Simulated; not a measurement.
Reaction (adduct formation): `[CH3][Al]([CH3])[F]` + arsine → `[CH3][Al-]([CH3])([F])[AsH3+]`

Computed with an electronic-structure code on PBE0-D4/def2-TZVP structures; ΔE is electronic, products minus reactants. CCSD(T)/CBS is the MP2 limit (def2-TZVPP, def2-QZVPP) plus CCSD(T) − MP2 in def2-TZVPP, frozen cores. Functionals use def2-TZVPP. For As outer-core shells are correlated without core-valence functions, which leaves a few kJ/mol of doubt a bond. Scalar relativity is left out up to krypton.

(1) Is it downhill or uphill in electronic energy at CCSD(T)/CBS, and by how much? (Best estimate.)

(2) What do these levels give: r2SCAN-D4, B97M-V, CAM-B3LYP-D4, ωB97M-V, B2PLYP, r2SCAN, r2SCAN0, BHLYP, HF/def2-TZVPP, CCSD(T)/def2-TZVPP, SCS-MP2/def2-QZVPP, CCSD/CBS(def2)? (An estimate is asked.)

(3) What do rigid-rotor, harmonic-oscillator terms from PBE0-D4/def2-TZVP frequencies (298.15 K, 1 bar) make of the CCSD(T)/CBS value? (Best estimate.)

Largest T1 diagnostic among the species: 0.011.

Results:

(1) The program gave: Downhill: ΔE = -41.5 kJ/mol.

(2) The program gave: r2SCAN-D4 -43.5, B97M-V -38.4, CAM-B3LYP-D4 -39.9, ωB97M-V -40.3, B2PLYP -31.1, r2SCAN -40.3, r2SCAN0 -42.0, BHLYP -29.3, HF/def2-TZVPP -23.4, CCSD(T)/def2-TZVPP -42.3, SCS-MP2/def2-QZVPP -39.2, CCSD/CBS(def2) -38.8 kJ/mol.

(3) The calculation gave: ΔZPE = +6.2 kJ/mol, ΔH = -35.5 kJ/mol, ΔS = -145 J/(mol·K), ΔG = +7.7 kJ/mol. Modes under 50 cm⁻¹ make the entropy rough.

From BLYP to BHLYP (50 % exact exchange), in def2-TZVPP and without D4, ΔE moves by −15.5 kJ/mol. In def2-TZVPP, CCSD(T) changes the Hartree–Fock value by −18.9 kJ/mol (the triples alone add −2.8 kJ/mol) and MP2 by −21.8 kJ/mol.

Wall-clock times of runs on species here (4 to 14 atoms): PBE0-D4/def2-TZVPP single point (3 runs), 0.35 to 12 s each on 2 threads; r2SCAN-D4/def2-TZVPP single point (3 runs), 0.65 to 13 s each on 2 threads; MP2/def2-QZVPP single point (2 runs), 11 to 27 s each on 2 threads, plus one NVIDIA H100 GPU for one of the runs; CCSD(T)/def2-QZVPP single point, 2.5 min on 2 threads. The processor wasn't recorded. Some GPUs were shared, and the program was a development build.
